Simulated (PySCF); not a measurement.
Isomers of C6H10Se, from PySCF, PBE0-D3(BJ)/def2-SVP geometry optimisation, gas phase. One conformer each, no zero-point energy, no frequencies.

**Question.** Which isomer lies lowest at this level?
A. `[CH2:1]=[C:2]([Se:3][CH3:4])[CH:5]1[CH2:6][CH2:7]1` with C1–C2–Se3–C4 -6°, C1–C2–C5–C6 -148°: A = 3287, B = 1309, C = 1019 MHz, dipole 0.62 D
B. Se(eta1-allyl)2, `C=CC[Se]CC=C`: A = 8046, B = 736.0, C = 710.4 MHz, dipole 1.41 D
C. `[CH3:1][CH:2]=[C:3]=[C:4]([CH3:5])[Se:6][CH3:7]` with C3–C4–Se6–C7 -1°: A = 2665, B = 1058, C = 799.3 MHz, dipole 1.33 D
D. `[CH:1]#[C:2][C@@H:3]([CH2:4][CH3:5])[CH2:6][SeH:7]` with C2–C3–C4–C5 -61°, C2–C3–C6–Se7 61°, C3–C6–Se7–H 71°: A = 3298, B = 795.5, C = 673.4 MHz, dipole 1.72 D

**Answer.** A. That is `C=C([Se]C)C1CC1`, 3.7 kcal/mol below the next.

| SMILES | mapped SMILES | E (Eh) | relative (kcal/mol) | relative (kJ/mol) | dipole (D) |
| --- | --- | --- | --- | --- | --- |
| C=C([Se]C)C1CC1 | [CH2:1]=[C:2]([Se:3][CH3:4])[CH:5]1[CH2:6][CH2:7]1 | -2635.13884 | 0.0 | 0.0 | 0.62 |
| CC=C=C(C)[Se]C | [CH3:1][CH:2]=[C:3]=[C:4]([CH3:5])[Se:6][CH3:7] | -2635.13286 | 3.7 | 15.7 | 1.33 |
| C=CC[Se]CC=C | – | -2635.13202 | 4.3 | 17.9 | 1.41 |
| C#C[C@@H](CC)C[SeH] | [CH:1]#[C:2][C@@H:3]([CH2:4][CH3:5])[CH2:6][SeH:7] | -2635.11704 | 13.7 | 57.2 | 1.72 |

As drawn, the lowest has a three-membered ring and a C=C bond outside aromatic rings, which the highest lacks; the highest has a C≡C bond, which the lowest lacks.

Run times: 4 timed runs behind this (PBE0-D3(BJ)/def2-SVP geometry optimisation; inputs of 17 atoms) needed 70 s to 6 min of wall time each, on one thread of various Arm Neoverse and Intel Xeon processors (where recorded). Some hosts were shared, so the times are rough.
